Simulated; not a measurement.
Ionisation ladder of einsteinium, from Es22+ to Es43+. Each ion is in the ground configuration listed by NIST, and IE = E(next ion) - E(this ion). All-electron calculation, non-relativistic Kohn-Sham, PBE, spin-polarised, spherical densities, point nucleus; open shells are filled with parallel spins first (spin-orbit coupling, left out, can overturn this in heavy ions); relativity is left out, which matters for an element this heavy. Program: a radial shooting solver on a logarithmic mesh with Libxc functionals.

| species | configuration | E (hartree) | IE, Delta-SCF (eV) | IE, NIST (eV) | kind | error (eV) |
|---|---|---|---|---|---|---|
| Es22+ | [Xe] 4f14 5d9 | -30386.4585 | 616.48 | 606 | theory | +10.5 |
| Es23+ | [Xe] 4f14 5d8 | -30363.8033 | 648.05 | 638 | theory | +10.1 |
| Es24+ | [Xe] 4f14 5d7 | -30339.9878 | 679.87 | 672 | theory | +7.9 |
| Es25+ | [Xe] 4f14 5d6 | -30315.0032 | 711.87 | 705 | theory | +6.9 |
| Es26+ | [Xe] 4f14 5d5 | -30288.8425 | 752.78 | 738 | theory | +14.8 |
| Es27+ | [Xe] 4f14 5d4 | -30261.1782 | 786.12 | 790 | theory | -3.9 |
| Es28+ | [Xe] 4f14 5d3 | -30232.2889 | 819.70 | 824 | theory | -4.3 |
| Es29+ | [Xe] 4f14 5d2 | -30202.1654 | 853.50 | 861 | theory | -7.5 |
| Es30+ | [Xe] 4f14 5d1 | -30170.7997 | 887.47 | 895 | theory | -7.5 |
| Es31+ | [Xe] 4f14 | -30138.1859 | 1039.4 | 1060 | theory | -20.6 |
| Es32+ | [Kr] 4d10 4f14 5s2 5p5 | -30099.9885 | 1074.5 | 1100 | theory | -25.5 |
| Es33+ | [Kr] 4d10 4f14 5s2 5p4 | -30060.5016 | 1109.5 | 1140 | theory | -30.5 |
| Es34+ | [Kr] 4d10 4f14 5s2 5p3 | -30019.7290 | 1153.5 | 1180 | theory | -26.5 |
| Es35+ | [Kr] 4d10 4f14 5s2 5p2 | -29977.3379 | 1189.5 | 1310 | theory | -120.5 |
| Es36+ | [Kr] 4d10 4f14 5s2 5p1 | -29933.6246 | 1225.4 | 1360 | theory | -134.6 |
| Es37+ | [Kr] 4d10 4f14 5s2 | -29888.5938 | 1327.8 | 1480 | theory | -152.2 |
| Es38+ | [Kr] 4d10 4f14 5s1 | -29839.7975 | 1367.8 | 1530 | theory | -162.2 |
| Es39+ | [Kr] 4d10 4f14 | -29789.5306 | 1859.4 | 1690 | theory | +169.4 |
| Es40+ | [Kr] 4d10 4f13 | -29721.2000 | 1932.7 | 1780 | theory | +152.7 |
| Es41+ | [Kr] 4d10 4f12 | -29650.1760 | 2006.9 | 1870 | theory | +136.9 |
| Es42+ | [Kr] 4d10 4f11 | -29576.4245 | 2082.0 | 1950 | theory | +132.0 |
| Es43+ | [Kr] 4d10 4f10 | -29499.9120 | 2158.0 | 2040 | theory | +118.0 |

Reference values: NIST Atomic Spectra Database (exp. = measured, semi-emp. = semi-empirical, theory = theoretical value adopted there). The ionisation energy per charge of the ion left behind rises most, in proportion, at Es39+ ([Kr] 4d10 4f14), from 35.073 to 46.484 eV. Relativity is left out here, which matters for elements this heavy. Open shells are spherical and high-spin; term and fine-structure splittings are not resolved.

Run times: 23 timed runs behind this took 0.22 to 0.31 s of wall time each (median 0.26 s), on one thread (processor not recorded).
